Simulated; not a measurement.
Values are calculated unless marked as measured or tabulated.
All-electron atom: Mt XXIII in [Xe] 4f14 5d10 5f(5/2: 6, 7/2: 2) 6s1 (not the ground configuration). Level of theory: Dirac Kohn-Sham, PBE, spin-unpolarised, spherical densities, finite nucleus; Fermi nuclear charge, rms radius 6.02 fm (estimated from 0.836 A^(1/3) + 0.57 fm) (a radial shooting solver on a logarithmic mesh with Libxc functionals).

Normalised radial functions P(r) = r R(r) (large component), r in bohr:

```
   r/bohr * 5p3/2, o 5d3/2, + 5f7/2 (the largest magnitude, 1.62, reaches the edge; | marks zero, & curves that meet)
 0.001054                             &
 0.001208                             &
 0.001395                             &
 0.001598                             &
 0.001831                             &
 0.002097                             &
 0.002403                             &
 0.002753                             &*
 0.003179                             &*
 0.003642                             &*
 0.004173                             &*
 0.004781                             & *
 0.005477                             & *
 0.006326                             & *
 0.007247                             &  *
 0.008303                             &  *
 0.009513                             +o  *
   0.0109                             +o   *
  0.01259                             +o    *
  0.01442                             +o     *
  0.01652                             + o    *
  0.01893                             + o     *
  0.02169                             +  o    *
  0.02504                             +   o    *
  0.02869                             +    o  *
  0.03287                             +     o*
  0.03766                             |+    *o
  0.04315                             |+  *    o
  0.04943                             |*+       o
  0.05709                          *  | +        o
  0.06541                      *      |  +       o
  0.07494                   *         |   +      o
  0.08585                 *           |     +  o
  0.09836                  *          |     o +
   0.1136                    *        | o       +
   0.1301                         *o  |          +
   0.1491                     o       |  *         +
   0.1708                 o           |        *    +
   0.1957              o              |            + *
    0.226              o              |          +    *
    0.259                  o          |       +     *
   0.2967                         o   |  +  *
   0.3399                         &   |   o
   0.3894               *   +         |            o
   0.4497      *      +               |                    o
   0.5152  *     +                    |                        o
   0.5903   *  +                      |                         o
   0.6763      +*                     |                      o
   0.7748         +   *               |                 o
   0.8877             +     *         |           o
    1.025                 +      *    |      o
    1.175                     +     * |   o
    1.346                         +  *| o
    1.542                           + *o
    1.766                            +&
     2.04                             &
    2.337                             &
    2.677                             &
```

5p3/2: eigenvalue -872.88 eV, 3 radial nodes at r = 0.0505, 0.141, 0.325 bohr, <r> = 0.559 bohr, 90 % of the charge inside 0.788 bohr. 5d3/2: eigenvalue -724.58 eV, 2 radial nodes at r = 0.121, 0.318 bohr, <r> = 0.586 bohr, 90 % of the charge inside 0.838 bohr. 5f7/2: eigenvalue -511.15 eV, 1 radial node at r = 0.315 bohr, <r> = 0.675 bohr, 90 % of the charge inside 0.987 bohr.

The calculation behind this took 0.2 s of wall time on one thread (processor not recorded).
